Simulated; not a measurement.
# Energy profile

The step: C₂H₉NSi (CN(C)[SiH3]) + H₂S → SiH₄S ([SiH3][SH]) + C₂H₇N (CNC); bonds formed: Si1–S9, N2–H8; bonds broken: Si1–N2, H8–S9 (atoms numbered as in the saddle structure below).

Si1  (-1.293, 0.864, -0.217)
N2  (0.165, -0.206, 0.132)
C3  (0.181, -0.742, 1.495)
C4  (0.411, -1.217, -0.898)
H5  (-1.287, 1.345, -1.608)
H6  (-1.528, 1.818, 0.880)
H7  (-2.364, -0.186, -0.123)
H8  (0.908, 0.653, 0.042)
S9  (1.269, 2.429, -0.218)
H10  (0.150, 0.088, 2.203)
H11  (-0.676, -1.398, 1.667)
H12  (1.103, -1.305, 1.655)
H13  (-0.414, -1.930, -0.949)
H14  (0.520, -0.722, -1.863)
H15  (1.336, -1.751, -0.672)
H16  (1.518, 2.260, -1.527)
(Å)

Electronic energies by CCSD(T) at an estimated basis limit (MP2 extrapolated from triple and quadruple zeta, plus CCSD(T) − MP2 in triple zeta), on PBE0-D4/def2-TZVP structures; C2H11NSSi, closed shell; no counterpoise correction. Program: an electronic-structure code. Basis: def2-TZVPP and def2-QZVPP. Cores are frozen in the correlated methods. Extrapolation: Hartree–Fock as exp(−7.88 √X), correlation as X^−2.97.

(1) Give the profile in kcal/mol, counted from the separated reactants. (Judge from chemistry; the value comes from the calculation.)

No T1 diagnostic of these runs exceeds 0.011.

Results:

(1) By the calculation:
```csv
point,kcal/mol
"separated: C2H9NSi (linked as [CH3][N]([CH3])[SiH3]; Si1, N2, C3, C4, H5, H6, H7, H10, H11, H12, H13, H14, H15; singlet) + H2S (H8, S9, H16; singlet)",0.00
start structure,-4.04
saddle,10.44
end structure,-9.48
"separated: SiH4S (linked as [SiH3][SH]; Si1, H5, H6, H7, S9, H16; singlet) + C2H7N (linked as [CH3][NH][CH3]; N2, C3, C4, H8, H10, H11, H12, H13, H14, H15; singlet)",-2.49
```

For scale, one of the runs: CCSD(T)/def2-TZVPP, 331 basis functions, launched by `dft run in.yaml --threads 8 --pin off --events-out ev --progress --plain --max-ram 19148MiB`. The run took 6.9 min on 8 CPU threads of an Intel Xeon (shared host), with 14 GiB of host memory at its peak.
